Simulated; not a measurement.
All-electron atom: Ir III in [Xe] 4f14 5d7. Method: scalar-relativistic Kohn-Sham, LDA (Slater exchange, Perdew-Wang correlation), spin-unpolarised, spherical densities, finite nucleus; Fermi nuclear charge, rms radius 5.4032 fm; computed with a radial shooting solver on a logarithmic mesh with Libxc functionals.

Unscreened Slater integrals over Kohn-Sham orbitals (eV). Empty in this configuration: 6s.

\begin{tabular}{lr}
integral & value \\ \hline
F0(5d,5d) & 15.173 \\
F2(5d,5d) & 7.8177 \\
F4(5d,5d) & 5.1481 \\
F0(5d,5p) & 17.528 \\
F2(5d,5p) & 8.5032 \\
G1(5d,5p) & 10.108 \\
G3(5d,5p) & 6.2313 \\
F0(5d,4f) & 19.761 \\
F2(5d,4f) & 4.4714 \\
F4(5d,4f) & 2.0662 \\
G1(5d,4f) & 1.5048 \\
G3(5d,4f) & 1.3874 \\
G5(5d,4f) & 1.1018 \\
F0(5d,5s) & 18.226 \\
G2(5d,5s) & 6.4681 \\
F0(5d,6s) & 11.209 \\
G2(5d,6s) & 2.9538 \\
F0(5p,5p) & 21.632 \\
F2(5p,5p) & 11.640 \\
F0(5p,4f) & 26.635 \\
F2(5p,4f) & 8.3291 \\
G2(5p,4f) & 3.3191 \\
G4(5p,4f) & 2.7666 \\
F0(5p,5s) & 23.107 \\
G1(5p,5s) & 15.378 \\
F0(5p,6s) & 11.902 \\
G1(5p,6s) & 0.95329 \\
F0(4f,4f) & 46.635 \\
F2(4f,4f) & 22.939 \\
F4(4f,4f) & 14.557 \\
F6(4f,4f) & 10.521 \\
F0(4f,5s) & 29.984 \\
G3(4f,5s) & 4.3029 \\
F0(4f,6s) & 12.642 \\
G3(4f,6s) & 0.37674 \\
F0(5s,5s) & 25.028 \\
F0(5s,6s) & 12.094 \\
G0(5s,6s) & 0.52476 \\
F0(6s,6s) & 9.6603 \\
\end{tabular}

Derived for the open shells (J is the average intra-shell exchange parameter used in DFT+U). 5d: Racah B = F2/49 - 5 F4/441 = 0.1012 eV, C = 35 F4/441 = 0.4086 eV, C/B = 4.04, F4/F2 = 0.659, J = (F2 + F4)/14 = 0.9261 eV.

The calculation behind this took 0.19 s of wall time on one thread of Arm Neoverse N1. The host was shared, so the time is rough.
